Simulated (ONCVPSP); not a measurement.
PBE ONCV dataset for Ra (Z = 88), fully relativistic all-electron reference.

```
Element                 : radium
Generator               : ONCVPSP 4.0.1
Type                    : optimised norm-conserving Vanderbilt (ONCV)
Functional              : PBE
Relativity              : fully relativistic
Frozen core             : [Xe] 4f14 5d10
Valence charge          : 10
Reference configuration : 6s2 6p6 7s1.75 (charge +0.25)
Partial waves           : 6s+7s: rc 2.75 bohr, ncon 4, nbas 7, qcut 5.3 1/bohr, 2 projectors; 6p: rc 2.80 bohr, ncon 4, nbas 7, qcut 5.9 1/bohr, 2 projectors, debl 1.4 Ha; d scattering state at 0.38 Ha: rc 2.45 bohr, ncon 4, nbas 7, qcut 3.4 1/bohr, 2 projectors, debl 0.8 Ha
Local potential         : polynomial inside 2.45 bohr (lpopt 3, dvloc0 0 Ha)
Core correction         : Teter function, fcfact 4.25, rcfact 1.65
```

Open shells are filled in proportion to 2j + 1.

In the d channel the program set the typed energies aside and used 0.050, 0.850 Ha (j = l + 1/2; the other j can differ).

All-electron outer shells of the reference configuration (PBE, scalar-relativistic, ld1.x):

```csv
shell,level (eV),outermost node (bohr),outermost maximum (bohr)
6s,-36.29,0.86,1.53
6p,-17.89,0.98,1.84
7s,-4.33,2.00,4.00
```

What the tests gave:

* Cutoffs needed: 9.0 Ha and 11 Ha (the cutoffs (Ha) at which the residual kinetic energy of the hardest occupied pseudo-wave falls to 1 and 0.1 mHa per electron)
* Ghost test: no bound ghost flagged; no localised positive-energy state flagged
* Largest excitation error: -44 meV (all-electron minus pseudo) for 6s2 6p6 7s0, out of 4 test configurations
* rms error of d²Exc/dni dnj: 7.25 mHa without and 0.87 mHa with the model core

Generation and tests took about 6.3 s on one core of a shared server CPU.
